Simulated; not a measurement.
Consider the ligand exchange at a B–C bond: `BBC(F)C=C` + HCl → `BBCl` + `C=CCF`.

Isolated molecules relaxed with PBE0-D4/def2-TZVP; ΔE leaves out vibrations. CCSD(T)/CBS is the MP2 limit (def2-TZVPP, def2-QZVPP) plus CCSD(T) − MP2 in def2-TZVPP, frozen cores. This one scheme is used for every species. Functionals use def2-TZVPP. One conformer a species, not always the lowest.

`BBC(F)C=C`:

Cartesian coordinates in Å:
```
B -1.421 -0.337 1.651
B -0.659 -0.761 0.256
C -0.551 0.161 -1.007
F -1.509 1.164 -1.102
C 0.753 0.752 -0.559
C 1.923 0.117 -0.556
H -0.922 0.335 2.508
H -2.533 -0.730 1.869
H -0.100 -1.819 0.156
H -0.485 -0.328 -1.981
H 0.659 1.739 -0.116
H 2.810 0.587 -0.150
H 2.035 -0.879 -0.969
```

HCl:

Cartesian coordinates in Å:
```
Cl 0.148 0.434 -0.445
H -0.148 -0.434 0.445
```

`BBCl`:

```xyz
6

B     0.235   -0.370    0.759
B    -0.029    0.317   -0.722
Cl   -1.668    0.785   -1.127
H     0.165   -1.555    0.925
H     0.496    0.294    1.722
H     0.801    0.529   -1.557
```

`C=CCF`:

Cartesian coordinates in Å:
```
C -1.085 0.792 0.318
C -0.461 -0.341 0.038
C 0.992 -0.461 -0.253
F 1.631 0.757 -0.198
H -2.149 0.809 0.520
H -0.550 1.733 0.352
H -1.006 -1.281 0.006
H 1.476 -1.128 0.471
H 1.152 -0.881 -1.254
```

```tsv
level	ΔE (eV)
B2PLYP	-0.99
HF/def2-TZVPP	-1.17
```

Q: What does CCSD(T)/CBS give? (Estimate.)

A: The calculation gave: -0.93 eV. The listed levels differ from it by -0.06, -0.24 eV.

Largest T1 diagnostic among the species: 0.012.

In def2-TZVPP, CCSD(T) changes the Hartree–Fock value by +0.24 eV (the triples alone add +0.03 eV) and MP2 changes it by +0.24 eV. From PBE to PBE0 (25 % exact exchange), in def2-TZVPP and without D4, ΔE moves by −0.04 eV. The D4 term adds +0.08 eV with B3LYP and +0.05 eV with PBE0; it sums over pairs of atoms, weighted by their polarisabilities, and B3LYP, whose exchange is more repulsive, gets the larger term.

B3LYP here is the variant with VWN-RPA as its local correlation; programs differ in this.

CCSD(T)/CBS has its own doubt, a few kJ/mol and more with outer-core shells, so smaller differences from it don't rank the levels.

Wall times of runs on species here (2 to 13 atoms): PBE0-D4/def2-TZVPP single point (4 runs), 0.2 to 2.4 s each on 2 to 4 threads; CCSD(T)/def2-TZVPP single point (4 runs), 0.25 to 87 s each on 2 to 4 threads, plus one NVIDIA H100 GPU for one of the runs; MP2/def2-QZVPP single point (2 runs), 6 to 13 s each on 2 to 4 threads; PBE0-D4/def2-TZVP vibrational analysis (3 runs), 1.5 to 89 s each on 2 threads. They ran on various AMD EPYC and Arm Neoverse processors (where recorded). Some hosts and some GPUs were shared, so the times are rough. The program was a development build.
